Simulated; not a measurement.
Reaction (substitution at a C–Sn bond): `C=[CH][Sn]([Cl])([Cl])[Cl]` + `C=CCN[SiH3]` → `C=CCN([SiH3])C=C` + `[Cl][SnH]([Cl])[Cl]`

Calculated with an electronic-structure code (gas phase, PBE0-D4/def2-TZVP geometries, no zero-point term in ΔE). CCSD(T)/CBS is the MP2 limit (def2-TZVPP, def2-QZVPP) plus CCSD(T) − MP2 in def2-TZVPP, frozen cores. Functionals use def2-TZVPP. def2 core potentials past Kr. For Sn outer-core shells are correlated without core-valence functions, which leaves a few kJ/mol of doubt a bond. Each species was taken in one conformer, which may not be the lowest.

```tsv
level	ΔE (kJ/mol)
r2SCAN0-D4	18.3
ωB97X-V	20.7
PBE	19.8
HF/def2-SVP	23.7
HF/def2-TZVPP	32.8
CCSD(T)/def2-TZVPP	27.9
MP2/def2-QZVPP	30.3
HF/CBS(def2)	32.5
```

What does CCSD(T)/CBS give? (An estimate is asked.)

Computed: +31.4 kJ/mol. The listed levels differ from it by -13.1, -10.7, -11.6, -7.7, 1.4, -3.5, -1.1, 1.1 kJ/mol.

Largest T1 diagnostic among the species: 0.012.

At CCSD(T), def2-SVP lies −18.4 kJ/mol from the extrapolated value and def2-TZVPP −3.4 kJ/mol. In def2-TZVPP, CCSD(T) changes the Hartree–Fock value by −4.9 kJ/mol (the triples alone add −1.2 kJ/mol) and MP2 changes it by −4.4 kJ/mol. Leaving LDA and LC-ωPBE aside and taking each functional with its dispersion term where it has one, the values, not all of them listed here, spread over 13.8 kJ/mol, from revPBE-D4 to B2PLYP. LDA lies −22.8 kJ/mol from PBE without D4.

CCSD(T)/CBS has its own doubt, a few kJ/mol and more with outer-core shells, so smaller differences from it don't rank the levels.

Wall-clock times of runs on species here (5 to 18 atoms): revPBE-D4/def2-TZVPP single point (4 runs), 1.4 to 7.5 s each on 2 to 4 threads, plus one NVIDIA H100 GPU for one of the runs; PBE0-D4/def2-TZVP vibrational analysis (3 runs), 54 s to 4.2 min each on 4 threads. They ran on AMD EPYC 7R13 or Arm Neoverse V2 (where recorded). Some hosts and some GPUs were shared, and the program was a development build.
